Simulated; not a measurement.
The praseodymium ion Pr3+, configuration [Xe] 4f2. All-electron calculation, Dirac Kohn-Sham, PW91, spin-unpolarised, spherical densities, point nucleus; open shells fill j = l - 1/2 first. Program: a radial shooting solver on a logarithmic mesh with Libxc functionals.

Spin-orbit splittings of the eigenvalues, e(l+1/2) - e(l-1/2), with zeta = 2 splitting/(2l+1) and mean radii in bohr:

\begin{tabular}{lrrrrr}
shell & occ. & splitting (eV) & zeta (eV) & <r> j=l-1/2 & <r> j=l+1/2 \\ \hline
2p & 6 & 482.4 & 321.6 & 0.08604 & 0.09235 \\
3p & 6 & 95.54 & 63.70 & 0.2617 & 0.2740 \\
3d & 10 & 20.59 & 8.234 & 0.2452 & 0.2491 \\
4p & 6 & 20.70 & 13.80 & 0.6387 & 0.6663 \\
4d & 10 & 3.654 & 1.462 & 0.7174 & 0.7271 \\
4f & 2 & 0.4004 & 0.1144 & 1.009 & 1.018 \\
5p & 6 & 3.139 & 2.093 & 1.629 & 1.702 \\
\end{tabular}

The run behind this took 0.15 s (wall time) on one thread (processor not recorded).
